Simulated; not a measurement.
Input:
A basis named .json is the Basis Set Exchange file of that set.

Input:
```yaml
crystal:
  periodic: [false, false, false]
  atoms:
    - {symbol: Sn, position_ang: [-0.04620228, -0.01620624, 0.40051657]}
    - {symbol: O, position_ang: [0.68891917, -1.35608434, -1.04901121]}
    - {symbol: H, position_ang: [1.40913635, -0.90247062, -1.49994953]}
    - {symbol: O, position_ang: [-0.48307532, 1.45073937, -1.03879882]}
    - {symbol: H, position_ang: [-0.74577316, 0.95554253, -1.82339883]}
basis:
  gaussian:
    orbitals: def2-QZVPPD.json
    fitting: {mean_field: def2-universal-jkfit, correlation: def2-QZVPPD-RIFIT.json}
total_charge: -1
magnetization: {spin_polarized: true, initial_magnetization: 1}
correlation: {method: mp2, electrons: outside_noble_gas}
```

Q: What final total energy does it print?

A: -365.01930 Eh (RI-MP2/def2-QZVPPD). The basis has 286 functions.
